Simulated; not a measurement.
Isolated molecules relaxed with PBE0-D4/def2-TZVP; ΔE leaves out vibrations. CBS: MP2 limit from def2 TZ/QZ plus the TZ coupled-cluster correction, frozen cores. This one scheme is used for every species. Functionals use def2-TZVPP. B3LYP here is the variant with VWN-RPA as its local correlation; programs differ in this. One conformer a species, not always the lowest.

`OB(O)c1ccsc1` + HCl → `Clc1ccsc1` + `OBO`  (substitution at a C–B bond)

Task: Is it downhill or uphill in electronic energy at CCSD(T)/CBS, and by how much? (Estimate.)

Result: Computed: Uphill: ΔE = +86.0 kJ/mol.

Task: What do these levels give: PBE-D4, r2SCAN-D4, PBE0-D4, ωB97X-V, B2PLYP, B3LYP, HF/def2-TZVPP, MP2/def2-TZVPP, SCS-MP2/def2-TZVPP, CCSD/def2-TZVPP, CCSD(T)/def2-TZVPP, SCS-MP2/def2-QZVPP? (Best estimate.)

Result: the program gave: PBE-D4 77.5, r2SCAN-D4 83.4, PBE0-D4 82.1, ωB97X-V 80.3, B2PLYP 80.0, B3LYP 76.4, HF/def2-TZVPP 83.2, MP2/def2-TZVPP 84.8, SCS-MP2/def2-TZVPP 81.5, CCSD/def2-TZVPP 88.4, CCSD(T)/def2-TZVPP 87.8, SCS-MP2/def2-QZVPP 80.8 kJ/mol.

Largest T1 diagnostic among the species: 0.013.

From PBE to PBE0 (25 % exact exchange), in def2-TZVPP and without D4, ΔE moves by +4.9 kJ/mol. The D4 term adds +4.4 kJ/mol with B3LYP and +2.9 kJ/mol with PBE0; it sums over pairs of atoms, weighted by their polarisabilities, and B3LYP, whose exchange is more repulsive, gets the larger term.

Wall-clock times of runs on species here (2 to 13 atoms): PBE-D4/def2-TZVPP single point (4 runs), 0.25 to 3.5 s each on 2 to 4 threads, plus one NVIDIA H100 GPU for one of the runs; PBE0-D4/def2-TZVP vibrational analysis (2 runs), 1.5 s to 1.8 min each on 2 to 4 threads. They ran on AMD EPYC 7R13 or Intel Xeon Platinum 8581C (where recorded). Some hosts and some GPUs were shared with other jobs. The program was a development build.
